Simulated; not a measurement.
Bk4+, configuration [Rn] 5f6 7p1 (not the ground configuration). Calculated with a radial shooting solver on a logarithmic mesh with Libxc functionals: scalar-relativistic Kohn-Sham, r2SCAN, spin-polarised, spherical densities, finite nucleus; open shells are filled with parallel spins first (spin-orbit coupling, left out, can overturn this in heavy ions); meta-GGA in the generalised Kohn-Sham scheme; Fermi nuclear charge, rms radius 5.82 fm (estimated from 0.836 A^(1/3) + 0.57 fm).

Local quantities along the radius. ELF = 1/(1 + alpha^2) is the electron localisation function; alpha = (tau - tau_W)/tau_unif compares the Pauli kinetic energy density with that of the uniform gas (summed over spins); 4 pi r^2 rho is in e/bohr; s = |grad rho|/(2 (3 pi^2)^(1/3) rho^(4/3)) is the reduced gradient; r v_xc is r times the local exchange-correlation potential of spin up (hartree bohr, multiplicative part alone). tau is taken from the large components.

r (bohr)    ELF    alpha  4 pi r^2 rho       s    r v_xc
0.001546  0.999  0.02659         48.79  0.7900   -0.2485
0.002129  0.999  0.03469         68.39  0.7194   -0.2992
0.002908  0.998  0.04828         91.09  0.6806   -0.3579
0.003973  0.995  0.07366         114.7  0.6696   -0.4249
0.005471  0.984   0.1280         134.4  0.6863   -0.5016
0.007474  0.941   0.2510         142.7  0.7248   -0.5844
0.01021   0.769   0.5480         137.3  0.7563   -0.6313
0.01395   0.445    1.116         126.1  0.6851   -0.5553
0.01921   0.345    1.379         129.6  0.4344   -0.6938
0.02624   0.561   0.8850         160.2  0.2829   -0.8614
0.03585   0.743   0.5883         191.8  0.3462    -1.039
0.04898   0.628   0.7688         181.1  0.4660    -1.081
0.06745   0.352    1.356         153.6  0.3639   -0.9936
0.09215   0.556   0.8929         176.2  0.2002    -1.353
0.1259    0.690   0.6710         179.9  0.3618    -1.529
0.172     0.344    1.381         124.9  0.3982    -1.284
0.2369    0.556   0.8933         132.7  0.1563    -1.688
0.3236    0.693   0.6655         120.8  0.3936    -1.802
0.4421    0.324    1.446         59.67  0.5127    -1.391
0.6088    0.574   0.8608         46.50  0.2834    -1.679
0.8317    0.556   0.8935         32.82  0.4849    -1.656
1.136     0.446    1.115         18.03  0.5101    -1.527
1.552     0.609   0.8011         9.614  0.7271    -1.379
2.138     0.254    1.712         2.673   1.493   -0.7218
2.92      0.082    3.349        0.6855   1.361   -0.7267
3.99      0.405    1.212        0.3164   1.993   -0.7336
5.45      0.100    3.002       0.04627   6.437  -0.09533
7.506     0.001    30.73      0.001011   33.10  -0.08759

On this mesh the ELF has minima near r = 0.019, 0.067, 0.17, 0.44, 1.1, 2.5 bohr, which separate the shells, and maxima near 0.036 (0.74), 0.13 (0.69), 0.28 (0.70), 0.71 (0.64), 1.6 (0.61), 4.0 (0.40).

The run behind this took 0.33 s on one thread (processor not recorded).
